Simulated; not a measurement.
Question: Spin polarisation of the 3d9 shell in Cu2+. Start: [Ar] 3d(up 4.5, down 4.5); electrons of 3d are moved from spin down to spin up, other shells keep equal spins. All-electron calculation, non-relativistic Kohn-Sham, PBE, spin-polarised, spherical densities, point nucleus. Program: a radial shooting solver on a logarithmic mesh with Libxc functionals. Estimate the energy gained and the exchange splitting at a moment of 1 Bohr magnetons.

Answer: At moment 1 the spin-polarisation energy is -0.263 eV and the 3d exchange splitting 1.053 eV, that is 1.053 eV per Bohr magneton; E = -I m^2/4 would give I = 1.053 eV.

Time and hardware: of two timed runs behind this, the shorter needed 0.18 s of wall time and the longer 0.2 s, on one thread (processor not recorded).
